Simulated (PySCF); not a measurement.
# Ionisation energy along the 8-electron series

Calculated with PySCF 2.14 and a two-component X2C-1e Hamiltonian (Gaussian nucleus, no Breit or QED terms), each ion in its own even-tempered basis scaled to its charge; GMP2 freezes nothing and drops the highest virtual spinors. Values in eV. NIST values: (m) measured, (s) semi-empirical, (t) theoretical.

```csv
ion,configuration,GHF (spin-free),GMP2 (spin-free),GHF (screened spin-orbit),GMP2 (screened spin-orbit),NIST
Cm⁸⁸⁺,[He] 2s2 2p4,29923.1,29925.0,28711.2,28712.0,28700 ± 300 (t)
Bk⁸⁹⁺,[He] 2s2 2p4,30633.5,30635.5,29363.3,29364.1,29300 ± 300 (t)
Cf⁹⁰⁺,[He] 2s2 2p4,31353.9,31355.9,30023.2,30024.1,30000 ± 300 (t)
```

Between Z = 96 and Z = 98 the GMP2 (screened spin-orbit) value grows as Z to the power 2.17.
